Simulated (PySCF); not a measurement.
Species: C₅H₁₂OP₂.
Atom-mapped SMILES: `[CH3:1][P:2]1(=[O:3])[CH2:4][CH2:5][PH:6][CH2:7][CH2:8]1`

Structure used (GFN2-xTB), in Å, numbered top down from 1:
```
atom  x, y, z in Å
C1    -1.5765   -0.9206   -1.1472
P2    -0.8973   -0.8449    0.5561
O3    -1.6499   -1.6801    1.4985
C4     0.8693   -1.3337    0.4237
C5     1.7323   -0.3671   -0.3713
P6     1.8107    1.2748    0.5032
C7     0.0484    1.7968    0.2055
C8    -0.8937    0.9312    1.0266
H9    -2.6160   -0.6002   -1.0948
H10   -1.0381   -0.3110   -1.8653
H11   -1.5551   -1.9645   -1.4563
H12    0.8799   -2.3402   -0.0082
H13    1.2258   -1.4177    1.4556
H14    1.3461   -0.2388   -1.3857
H15    2.7545   -0.7523   -0.4435
H16    2.3362    1.9755   -0.5926
H17   -0.0416    2.8434    0.5135
H18   -0.1897    1.7354   -0.8593
H19   -0.6189    0.9513    2.0864
H20   -1.9315    1.2734    0.9520
```

NICS = −σ at a ghost point: NICS(0) at the centroid of the ring atoms, NICS(1) 1 Å to either side along the normal of their mean plane, zz for the tensor component along that normal. Level: GIAO PBE0/pcSseg-1 (PySCF, non-relativistic, gas phase) on the GFN2-xTB geometry, one conformer.

Ring bond lengths (Å), with Mayer bond orders in brackets: P2–C4 1.838 (0.91), C4–C5 1.520 (1.00), C5–P6 1.862 (0.96), P6–C7 1.862 (0.96), C7–C8 1.520 (1.00), C8–P2 1.837 (0.91).

Question: Give the NICS values of each ring in ppm.

Answer: 
```json
{"ring": "P2–C4–C5–P6–C7–C8", "type": "6-membered ring with 2 P; formal bonds all single", "NICS(0)": "-3.7", "NICS(1), two faces": "-2.5 / -3.2", "NICS(1)zz, two faces": "3.4 / 2.8", "rms pucker (Å)": "0.30", "centre to ring atoms, mean (Å)": "1.66"}
```

Question: What do they say, and how far can they be read as aromaticity?

Answer: 
- P2–C4–C5–P6–C7–C8: mean NICS(1)zz 3.1 ppm, deshielded. P2, C4, C5, C7, C8 have four or more neighbours, so the value isn't read as a sign of a π ring current.

Question: How shielded are the nuclei of the rings and their hydrogens (means over atoms taken as equivalent)?

Answer: 
```tsv
atoms	environment	σ isotropic (ppm)
P2	phosphoryl phosphorus	311.1
C4 (×2)	sp3 carbon bound to phosphorus	152.5
C5 (×2)	sp3 carbon bound to phosphorus	165.8
P6	phosphine phosphorus	427.4
H12 (×2)	methylene hydrogen	29.54
H13 (×2)	methylene hydrogen	29.75
H14 (×2)	methylene hydrogen	29.96
H15 (×2)	methylene hydrogen	29.83
H16	P–H hydrogen	28.24
```

Timing: the PBE0/pcSseg-1 NMR shielding run behind this (20 atoms in its input) took 40 s of wall time on one thread of Intel Xeon Platinum 8488C, with a peak memory of 1 GiB. The machine was shared with other jobs.
